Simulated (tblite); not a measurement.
C4H12F2In2, singlet, at a GFN2-xTB geometry (such geometries of metal compounds can be far from the true shape); tblite with GFN1-xTB.

Here is a job for tblite.
```
$ tblite run mol.xyz --method gfn1 --charge 0 --spin 0 --grad --json tblite.json --no-restart

# file mol.xyz
20

In     1.79035788     0.02237024     0.00445759
In    -1.79104064    -0.02226918    -0.00484948
F     -0.02193029     1.43187492    -0.00111570
C      2.17217917     0.03597530     2.19858615
H      1.95626917    -0.96025016     2.57440356
H      1.48250899     0.76045410     2.62248866
H      3.20046094     0.31195109     2.41309756
C      2.17228352     0.01943389    -2.18983327
H      1.94302895    -0.97601828    -2.55982747
H      3.20421780     0.28028559    -2.40597769
H      1.49241008     0.75052734    -2.61828776
F      0.02157784    -1.43220082     0.00920110
C     -2.18397956    -0.02045152     2.18739551
H     -3.20134597    -0.33560686     2.40053689
H     -2.01096435     0.98841742     2.55161055
H     -1.46755351    -0.71068089     2.62405194
C     -2.15680620    -0.03527045    -2.20189864
H     -1.45667753    -0.75230007    -2.62148869
H     -1.94713002     0.96368677    -2.57416410
H     -3.18065827    -0.32060784    -2.42550740
```

Problem. Predict the main parts of the log of this tblite run.

Solution. 
```
xTB calculator
 | screened Coulomb repulsion
 | Coulomb electrostatics
 |  * isotropic Klopman-Ohno-Mataga-Nishimoto electrostatics
 |  * onsite third-order electrostatics
 | DFT-D3(BJ) dispersion correction

halogen bonding energy    0.0000000000000E+00 Eh
repulsion energy          2.2570532543252E-01 Eh
dispersion energy        -7.5087968643373E-03 Eh
number of electrons       4.8000000000000E+01 e
integral cutoff           4.0000000000000E+01 bohr

------------------------------------------------------------
  cycle        total energy    energy error   density error
------------------------------------------------------------
      1     -28.18409320576  -2.8402290E+01   5.1210837E-01
      2     -28.27641190926  -9.2318704E-02   2.9734271E-01
      3     -28.27120539616   5.2065131E-03   6.8588718E-02
      4     -28.27333162816  -2.1262320E-03   6.8332634E-02
      5     -28.29324780428  -1.9916176E-02   2.4139316E-03
      6     -28.29325502225  -7.2179697E-06   7.3518212E-04
      7     -28.29325068627   4.3359780E-06   1.1332507E-03
      8     -28.29325558431  -4.8980388E-06   4.2748331E-04
      9     -28.29325638468  -8.0037277E-07   1.0218923E-04
     10     -28.29325642815  -4.3469473E-08   3.0554156E-05
     11     -28.29325643236  -4.2075499E-09   5.8046443E-06
------------------------------------------------------------

electronic energy        -2.8511452960925E+01 Eh
total energy             -2.8293256432357E+01 Eh

Post processing:
 | Mayer-Wiberg bond orders

[Info] Tight-binding results written to 'tblite.txt'
[Info] JSON dump of results written to 'tblite.json'
```
